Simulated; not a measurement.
Ga(F)(OH)2(OH2) (FGaH4O3), SMILES O.[OH][Ga]([OH])[F] (of its parts, which are bonded in the computed structure), neutral, multiplicity 1.

The structure is a stationary point at B3LYP-D3(BJ)/def2-SVP. One conformer was computed; it need not be the lowest.

Two levels are set side by side: PBE/def2-SVPD and CAM-B3LYP/def2-SVPD. Energy differences of separate SCF runs at the same geometry; the states with an electron removed or added have multiplicity 2 and 2. Differences are taken from unrounded values.

| quantity | CAM-B3LYP |
|---|---|
| vertical ionisation energy (eV) | 11.54 |
| vertical singlet–triplet gap (eV) | 6.60 |

Problem. What does PBE give, and how far is it from CAM-B3LYP? (An estimate is asked for; the answer gives what the named calculation found.)

Solution. 
| quantity | PBE | PBE minus CAM-B3LYP |
|---|---|---|
| vertical ionisation energy (eV) | 10.59 | -0.95 |
| vertical singlet–triplet gap (eV) | 5.60 | -1.00 |
